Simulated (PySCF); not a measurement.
Electron correlation in Pu⁺ (plutonium, charge +1)

[Rn] 5f6 7s1, high-spin 8F determinant. All numbers are calculated (PySCF 2.14, scalar relativity by spin-free X2C-1e, in cc-pVDZ-X2C (9s8p6d4f1g, 100 functions)). Frozen: [Kr] 4d10 4f14; 33 electrons correlated.

MP2 pair energies summed by pair of shells (mhartree):

```json
{"pair": "5f-6p", "energy": "-162.82", "share (%)": "18.7"}
{"pair": "5d-5f", "energy": "-127.00", "share (%)": "14.5"}
{"pair": "5d-5d", "energy": "-124.31", "share (%)": "14.2"}
{"pair": "5d-6p", "energy": "-99.34", "share (%)": "11.4"}
{"pair": "6p-6p", "energy": "-99.13", "share (%)": "11.4"}
{"pair": "5f-5f", "energy": "-73.07", "share (%)": "8.4"}
{"pair": "5p-5d", "energy": "-28.72", "share (%)": "3.3"}
{"pair": "5d-6s", "energy": "-28.10", "share (%)": "3.2"}
{"pair": "6s-6p", "energy": "-26.21", "share (%)": "3.0"}
{"pair": "5f-6s", "energy": "-24.66", "share (%)": "2.8"}
{"pair": "6p-7s", "energy": "-19.77", "share (%)": "2.3"}
{"pair": "5p-5f", "energy": "-10.98", "share (%)": "1.3"}
{"pair": "5f-7s", "energy": "-10.76", "share (%)": "1.2"}
{"pair": "5p-5p", "energy": "-8.54", "share (%)": "1.0"}
{"pair": "5p-6p", "energy": "-6.53", "share (%)": "0.7"}
{"pair": "5s-5d", "energy": "-4.57", "share (%)": "0.5"}
{"pair": "5p-6s", "energy": "-4.19", "share (%)": "0.5"}
{"pair": "6s-6s", "energy": "-4.14", "share (%)": "0.5"}
{"pair": "5d-7s", "energy": "-3.67", "share (%)": "0.4"}
{"pair": "5s-5p", "energy": "-2.50", "share (%)": "0.3"}
{"pair": "5s-5f", "energy": "-1.45", "share (%)": "0.2"}
{"pair": "6s-7s", "energy": "-0.92", "share (%)": "0.1"}
{"pair": "5s-6p", "energy": "-0.63", "share (%)": "0.1"}
{"pair": "5s-5s", "energy": "-0.53", "share (%)": "0.1"}
{"pair": "5s-6s", "energy": "-0.19", "share (%)": "0.0"}
{"pair": "5p-7s", "energy": "-0.17", "share (%)": "0.0"}
{"pair": "5s-7s", "energy": "-0.01", "share (%)": "0.0"}
```

Total MP2 correlation energy: -872.92 mhartree.

Same-spin part -367.92 and opposite-spin part -505.00 mhartree; SCS-MP2 scales them by 1/3 and 6/5 to -728.64 mhartree.

This basis was not built for core-valence correlation, so the inner-shell part is incomplete.
